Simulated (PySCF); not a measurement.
C₃H₉ClSi (SMILES C[Si](C)(C)Cl), singlet, at a GFN2-xTB geometry. Base run: DF-M062X/6-311++G** in PySCF.

Input for PySCF:
```python
from pyscf import gto, scf, dft
import numpy

mol = gto.Mole()
mol.atom = '''
    C    -0.749786    1.596724   -0.367297
    Si    0.169352    0.115071    0.399601
    C     1.634702   -0.411308   -0.697683
    C    -1.021455   -1.344569    0.682118
    Cl    0.909135    0.694425    2.215661
    H    -1.167217    1.342949   -1.336705
    H    -1.567859    1.925730    0.267133
    H    -0.085296    2.444611   -0.507256
    H     2.175572   -1.246087   -0.260960
    H     1.299491   -0.716841   -1.683894
    H     2.342599    0.402248   -0.828328
    H    -1.449671   -1.691182   -0.253232
    H    -1.842562   -1.063858    1.335576
    H    -0.512381   -2.186409    1.142728
'''
mol.basis = '6-311++g**'
mol.charge = 0
mol.spin = 0
mol.verbose = 4
mol.build()
print('smallest overlap eigenvalue', numpy.linalg.eigvalsh(mol.intor('int1e_ovlp'))[0])

mf = dft.RKS(mol)
mf.xc = 'm062x'
mf = mf.density_fit(auxbasis='def2-universal-jkfit')
mf.kernel()
mf.analyze()
```

Variants of this job in PySCF 2.14.0, named by their change. The `remove_linear_dep_` rows call `scf.addons.remove_linear_dep_(mf, threshold=t, lindep=t)`, so the trigger `lindep` is set to the same value as the threshold:

| change | ΔE vs base (mEh) | basis functions | orbitals kept | dipole (D) | SCF cycles | outcome |
|---|---|---|---|---|---|---|
| base | 0.000 | 189 | 189 | 2.16 | 9 | converged |
| remove_linear_dep_ threshold = 1e-5 | 0.000 | 189 | 189 | 2.16 | 9 | converged |
| remove_linear_dep_ threshold = 1e-6 | 0.000 | 189 | 189 | 2.16 | 9 | converged |
| remove_linear_dep_ threshold = 1e-4 | - | 189 | - | - | 50 | not converged |
| remove_linear_dep_ threshold = 1e-8 | 0.000 | 189 | 189 | 2.16 | 9 | converged |
| remove_linear_dep_ threshold = 1e-2 | - | 189 | - | - | 50 | not converged |
| remove_linear_dep_ threshold = 1e-3 | - | 189 | - | - | 50 | not converged |
| cart = on | -1.462 | 194 | 194 | 2.16 | 9 | converged |
